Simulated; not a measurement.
Someone proposes this structure and relaxes it. C2H4N (intended: SMILES [CH2]N=C), every atom displaced at random, sigma 0.30 A.

```xyz
7

C      1.3460    -0.2006    -0.0684
N     -0.3842     0.5236    -0.7148
C     -1.0809     0.1034     0.4545
H      0.7426    -1.0169    -0.6850
H      2.5592     0.6534    -0.1555
H     -1.9490     0.7199    -0.3883
H     -1.2338    -0.7827     1.5574
```
Charge 0, spin multiplicity 2.

Task: What does the optimisation end at, by CAM-B3LYP/def2-TZVP, unrestricted?

Result: After 14 energy evaluations the energy has fallen by 228.6 kcal/mol and the intended bonds are there. Against the start: Newly counted as bonds: C1–N2 (1.98 → 1.31 Å), C1–H5 (1.49 → 1.08 Å), C3–H6 (1.36 → 1.08 Å), C3–H7 (1.42 → 1.09 Å). The end point (C2v): minimum.

Final geometry:
```xyz
7

C      1.1063    -0.0427    -0.2477
N      0.0137     0.6822    -0.2305
C     -1.1040     0.1561     0.2093
H      1.1191    -1.0798     0.0949
H      2.0245     0.3986    -0.6123
H     -2.0013     0.7608     0.2204
H     -1.1584    -0.8750     0.5657
```

At the end point <S²> = 0.79. Bonds are judged by distance (1.2 times the sum of covalent radii, 1.32 for bridging hydrogen, 1.5 where pieces are held stiffly; atoms across a flat four-ring of two O, N, S or halogen bridges, and doubly bridged s-block atoms, are not joined).
